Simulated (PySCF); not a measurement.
All of these have the formula C5H10GeO. Method: TDDFT CAM-B3LYP/def2-SVPD, vertical, gas phase, core orbitals frozen in the response in PySCF. Geometries: PBE0-D3(BJ)/def2-SVP; one conformer of each isolated species. Triplets are in the Tamm–Dancoff approximation. Relativistic effects are left out although some hold elements past zinc.

A. `C=CC/C=C/[O][GeH3]`
B. `OC[C@H]1C=C[CH2][GeH2]1`
C. `C1C2CC1([O][GeH3])C2`
D. `CO[C@@H]1C=C[CH2][GeH2]1`

Lowest singlet levels (six at most, fewer where fewer were computed) with oscillator strengths:

1. 6.60 eV (f 0.085); 6.73 eV (f 0.023); 6.79 eV (f 0.005); 6.98 eV (f 0.005); 7.36 eV (f 0.026); 7.48 eV (f 0.003); T1 4.24 eV
2. 5.66 eV (f 0.000); 5.99 eV (f 0.017); 6.32 eV (f 0.033); 6.61 eV (f 0.262); 6.74 eV (f 0.044); 7.05 eV (f 0.017); T1 4.21 eV
3. 6.69 eV (f 0.003); 7.23 eV (f 0.006); 7.46 eV (f 0.049); 7.90 eV (f 0.012); 7.92 eV (f 0.022); 8.17 eV (f 0.042); T1 6.36 eV
4. 6.18 eV (f 0.023); 6.51 eV (f 0.014); 6.60 eV (f 0.030); 6.99 eV (f 0.024); 7.15 eV (f 0.013); 7.28 eV (f 0.113); T1 4.29 eV

Question: Match each spectrum to its molecule.

Answer: 1 = B, 2 = A, 3 = C, 4 = D.
- A: S1 at 5.66 eV, HOMO→LUMO (49%), HOMO→LUMO+1 (43%); Löwdin shares by element: HOMO carbon 63% or more, oxygen 22%; LUMO germanium 47%, hydrogen 36% or more (atoms not listed hold the other 17%); HOMO -7.69 and LUMO 0.74 eV.
- B: S1 at 6.60 eV, HOMO→LUMO (68%), HOMO→LUMO+1 (11%); Löwdin shares by element: HOMO carbon 79% or more (atoms not listed hold the other 21%); LUMO oxygen 21%, germanium 15%, carbon 12% or more, hydrogen 10% or more (atoms not listed hold the other 42%); HOMO -8.26 and LUMO 0.93 eV.
- C: S1 at 6.69 eV, HOMO→LUMO+1 (60%), HOMO→LUMO (31%); Löwdin shares by element: HOMO oxygen 45%, carbon 36% or more (atoms not listed hold the other 19%); LUMO germanium 49%, hydrogen 36% or more (atoms not listed hold the other 15%); HOMO -8.95 and LUMO 0.84 eV; point group Cs.
- D: S1 at 6.18 eV, HOMO→LUMO+1 (46%), HOMO→LUMO+2 (43%); Löwdin shares by element: HOMO oxygen 31%, carbon 26% or more, germanium 12% (atoms not listed hold the other 32%); LUMO germanium 40%, hydrogen 16% or more, carbon 7% or more (atoms not listed hold the other 37%); HOMO -8.13 and LUMO 1.12 eV.
B and C have S1 within 0.10 eV of each other; their strongest listed levels stand at 6.60 eV (f 0.085) and 7.46 eV (f 0.049).

Without π bonds the low states are Rydberg-like; a valence basis with one diffuse set may place them up to an eV too high.

Cost: 4 timed runs behind this (TDDFT CAM-B3LYP/def2-SVPD; inputs of 17 atoms) needed 2.9 to 4.2 min of wall time each, on one thread of Arm Neoverse V1 or Arm Neoverse V2. The hosts were shared with other jobs, which can slow a run.
